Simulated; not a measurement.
Reactions of CH4F2OSi (`FCO[SiH2]F`).

Program: an electronic-structure code. Geometries: PBE0-D4/def2-TZVP. ΔE: electronic, gas phase. CCSD(T)/CBS adds triple-zeta CCSD(T) − MP2 to the extrapolated MP2 energy (def2 sets, frozen cores). This one scheme is used for every species. Functionals use def2-TZVPP. For Ge outer-core shells are correlated without core-valence functions, which leaves a few kJ/mol of doubt a bond. Scalar relativity is left out up to krypton. Each species was taken in one conformer, which may not be the lowest.

```tsv
reaction	r2SCAN-D4 (kcal/mol)	ωB97M-V (kcal/mol)	PBE-D4 (kcal/mol)	CCSD(T)/CBS(def2) (kcal/mol)
`FCO[SiH2]F` → `OC(F)(F)[SiH3]`	64.8	65.4	60.1	68.9
`FCO[SiH2]F` + `C[BH][AlH][OH]` → `FCO[SiH3]` + `C[BH][Al]([OH])[F]`	-11.3	-11.0	-11.8	-11.3
`FCO[SiH2]F` + `O[SiH2][SiH3]` → `F[SiH2]O[SiH2][SiH3]` + `OCF`	-6.4	-6.4	-6.3	-6.8
`FCO[SiH2]F` + H₂O → `O[SiH2]OCF` + H–F	10.3	10.1	9.4	10.1
`FCO[SiH2]F` + `[OH][GeH]([F])[SiH3]` → `FCO[SiH2][SiH3]` + `[OH][GeH]([F])[F]`	20.9	22.4	19.8	22.9
```

Largest T1 diagnostic: 0.013, for `FCO[SiH2][SiH3]`.

Wall times of runs on species here: CCSD(T)/def2-TZVPP single point (14 runs), 0.25 s to 3.6 min each. They ran on 2 to 4 threads of various AMD EPYC, Arm Neoverse and Intel Xeon processors (where recorded), plus one NVIDIA H100 GPU for 2 of the runs. Some shared hosts and GPUs; development build.
